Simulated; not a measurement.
A set of 12 reactions (ligand exchange), with CCSD(T)/CBS values in kJ/mol:

```
                                                           reaction      ΔE
                            `CB[SiH2]BC` + PH₃ → `CBP` + `CB[SiH3]`   -41.3
                      `B[SiH2]OBF` + `COCN` → `BNCOC` + `FBO[SiH3]`  -169.8
`C=C([SiH3])[NH][AlH2]` + `C[SeH]` → `C[Se][AlH2]` + `C=C(N)[SiH3]`   -23.5
           `N#C[SiH2]N[SiH3]` + H₂Se → `[SiH3]N[SiH2][SeH]` + `C#N`   -24.9
      `BN[SiH2]OC` + `S[CH2][GeH3]` → `BS[CH2][GeH3]` + `CO[SiH2]N`    24.5
            `BOC[SiH2]Cl` + `N=C(O)Cl` → `BOC(=N)Cl` + `OC[SiH2]Cl`    46.5
`BC([SiH3])[SiH2]Cl` + `O[SiH2]S` → `O[SiH2]S[SiH2]Cl` + `BC[SiH3]`   -46.5
 `[SiH3][SiH]1[SiH2]S1` + `CNC` → `CN(C)[SiH3]` + `[SiH2]1[SiH2]S1`   -30.3
                   `F[Si](F)(F)[SiH3]` + HI → `F[Si](F)(F)I` + SiH₄   -79.6
   `B[SiH2]OBF` + `[NH2][AlH][Cl]` → `B[NH][AlH][Cl]` + `FBO[SiH3]`  -146.3
                         `NC[SiH2]P` + CH₃OH → `CO[SiH2]P` + CH₃NH₂  -101.2
          `BCN[SiH3]` + `C[SiH](N)Cl` → `BN[SiH](C)Cl` + `CN[SiH3]`  -133.3
```

Computed with an electronic-structure code on PBE0-D4/def2-TZVP structures; ΔE is electronic, products minus reactants. CBS: MP2 limit from def2 TZ/QZ plus the TZ coupled-cluster correction, frozen cores. This one scheme is used for every species. Functionals use def2-TZVPP. B3LYP here is the variant with VWN-RPA as its local correlation; programs differ in this. Elements past krypton have def2 core potentials. For Ge, I, Se outer-core shells are correlated without core-valence functions, which leaves a few kJ/mol of doubt a bond. Scalar relativity is left out up to krypton. Each species was taken in one conformer, which may not be the lowest. Close contacts that the SMILES don't draw, and that count in the energies: H···Al 1.99 Å in `B[NH][AlH][Cl]`.

Give the mean, mean absolute and largest difference (level minus CCSD(T)/CBS, kJ/mol) for: PBE-D4, r2SCAN-D4, B3LYP-D4, ωB97M-V, PBE, r2SCAN, B3LYP, HF/def2-TZVPP, MP2/def2-TZVPP, HF/def2-QZVPP, MP2/def2-QZVPP, SCS-MP2/def2-QZVPP, MP2/CBS(def2), CCSD/CBS(def2). (Best estimate.)

Computed: 
```
             level  mean  mean absolute  largest
            PBE-D4   3.6            6.4     17.3
         r2SCAN-D4   0.2            2.8      5.8
          B3LYP-D4   1.1            2.9      6.8
           ωB97M-V   0.0            2.2     -5.0
               PBE   4.0            6.6     18.1
            r2SCAN   0.2            3.1      6.0
             B3LYP   1.9            4.2      9.9
     HF/def2-TZVPP   0.0            8.3    -18.2
    MP2/def2-TZVPP  -3.0            4.2     -9.3
     HF/def2-QZVPP  -0.2            8.6    -19.4
    MP2/def2-QZVPP  -3.8            4.3    -11.5
SCS-MP2/def2-QZVPP  -2.2            4.2     -9.3
     MP2/CBS(def2)  -4.2            4.6    -13.4
    CCSD/CBS(def2)   0.6            1.4      4.3
```

The largest T1 diagnostic in the set is 0.015, for `CBP` (customary mark 0.02).

CCSD(T)/CBS is a level of theory with its own doubt, and the functionals carry their triple-zeta basis error, so these figures describe this set and don't rank the functionals.

Wall-clock times of runs on species here (2 to 15 atoms): PBE-D4/def2-TZVPP single point (46 runs), 0.35 to 6.5 s each on 2 to 4 threads; B3LYP-D4/def2-TZVPP single point (46 runs), 0.35 to 11 s each on 2 to 4 threads; B97M-V/def2-TZVPP single point (32 runs), 0.85 to 19 s each on 2 to 4 threads; CCSD(T)/def2-QZVPP single point (9 runs), 2.6 to 87 s each on 2 threads, plus one NVIDIA H100 GPU for 3 of the runs; PBE0-D4/def2-TZVP relaxation (46 runs), 1.3 s to 2.7 min each on 2 to 4 threads, plus one NVIDIA H100 GPU for 3 of the runs; PBE0-D4/def2-TZVP vibrational analysis (32 runs), 3.6 s to 4 min each on 2 to 4 threads, plus one NVIDIA H100 GPU for one of the runs. They ran on various AMD EPYC, Arm Neoverse and Intel Xeon processors (where recorded). Some hosts and some GPUs were shared with other jobs. The program was a development build.
